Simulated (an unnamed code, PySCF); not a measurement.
Stretching the C1–H4 bond in N-methylmethanimine (SMILES C=NC) (multiplicity 1 held, fragments rigid). Energies count from the point at 1.092 Å.
Geometry at that point (charge 0, multiplicity 1):
```xyz
8

C      1.0907    -0.3756    -0.0039
N     -0.0396     0.4998     0.2247
C     -1.1803     0.1063    -0.1344
H      1.8220     0.1452    -0.6258
H      1.5768    -0.5834     0.9517
H      0.8208    -1.3261    -0.4849
H     -1.3608    -0.8667    -0.6118
H     -2.0440     0.7482     0.0278
```

| level | energy at R = 3.495 Å (kcal/mol) |
|---|---|
| R-HF/3-21G | 196.76 |
| U-HF/6-31G* | 84.09 |
| R-HF/cc-pVTZ | 180.86 |
| R-BP86/6-31G* | 132.14 |
| U-r2SCAN/cc-pVTZ | 105.07 |
| R-B3LYP/6-31G* | 145.65 |
| R-wB97X-V/cc-pVTZ | 166.01 |
| U-wB97X-V/cc-pVTZ | 110.88 |
| U-CCSD/cc-pVTZ | 110.03 |
| R-CCSD(T)/cc-pVTZ | 95.63 |
| U-CCSD(T)/cc-pVTZ | 110.74 |
| FIC-NEVPT4(SD) on CASSCF(2,2)/cc-pVTZ | 110.12 |
| FIC-MRCISD on CASSCF(2,2)/cc-pVTZ | 108.86 |
| FIC-MRCISD+Q on CASSCF(2,2)/cc-pVTZ | 110.28 |

The rows run from 84.09 (U-HF/6-31G*) to 196.76 kcal/mol (R-HF/3-21G). The R-CCSD(T) value, 95.63 kcal/mol, falls well below the unrestricted coupled-cluster and multireference rows because coupled cluster with perturbative triples on a closed-shell reference breaks down at so long a bond: it is a failure of the method, not the bond's true energy.

R- and RO- levels are restricted; in cc, def2 and unpolarised 6-31G sets they are followed outwards from rest. Unrestricted levels (U-) break spin symmetry where that is lower. Active spaces are followed from a long bond inwards. Curves can end on different states.

Correlated levels freeze the cores. Rows in 3-21G, 6-31G* carry no dispersion term and start afresh at each structure (6-31G* with six Cartesian d functions).

Doubts at one or more of the structures used: a restricted determinant that unrestricted orbitals would lower (R-HF/3-21G, R-HF/cc-pVTZ, R-BP86/6-31G*, R-B3LYP/6-31G*, R-wB97X-V/cc-pVTZ, R-CCSD(T)/cc-pVTZ); a spin-contaminated determinant (U-HF/6-31G*, U-r2SCAN/cc-pVTZ, U-wB97X-V/cc-pVTZ, U-CCSD/cc-pVTZ, U-CCSD(T)/cc-pVTZ); other coupled-cluster roots lie near (R-CCSD(T)/cc-pVTZ); T1 above 0.05 (R-CCSD(T)/cc-pVTZ).

The values were computed with the unnamed code with Gaussian orbitals; PySCF for 3-21G rows, 6-31G* rows. Values without a source in brackets are computed.
